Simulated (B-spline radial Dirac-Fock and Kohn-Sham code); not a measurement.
## Radiative decay of the 3d3/2 hole in Bk²⁺

System: the Bk²⁺ ion, [Rn] 5f9.

The run's input, task.json:

```json
{"items": [{
  "Z": 97,
  "q": 2,
  "cfg": [[1, 0, 2], [2, 0, 2], [2, 1, 6], [3, 0, 2], [3, 1, 6], [3, 2, 10], [4, 0, 2], [4, 1, 6], [4, 2, 10], [4, 3, 14], [5, 0, 2], [5, 1, 6], [5, 2, 10], [5, 3, 9], [6, 0, 2], [6, 1, 6]],
  "A": 247,
  "rrms": 5.8153,
  "do": ["binding", "quiet", "decay"],
  "holes": ["K", "L1", "L2", "L3", "M1", "M2", "M3", "M4", "M5", "N1", "N2", "N3", "N4", "N5", "N6", "N7"]
}]}
```

Command: `python xray_run.py task.json out`

The computed values come from a radial finite-basis atomic code: a relativistic independent-particle model: LDA orbitals of the hole state, radiative multipoles to third order, Auger rates from the Coulomb interaction with a continuum orbital, Dirac-Fock energies.

```
 line  multipole  energy (eV)  width (meV)  share (%)
  Mζ2         E1       2786.9         10.1       3.90
M4-N3         E1       3100.7        0.824      0.317
   Mβ         E1       3842.5          230       88.7
M4-O2         E1       4027.2         2.45      0.941
M4-O3         E1       4104.7        0.200     0.0771
M4-P2         E1       4321.9        0.415      0.160
M4-O6         E1       4352.2         15.3       5.89
```

The listed lines hold 100.0 % of the radiative rate. The radiative width is 0.260 eV in the length form and 0.262 eV in the velocity form; the two differ because the transition energies are not eigenvalue differences of the potential that gave the orbitals.
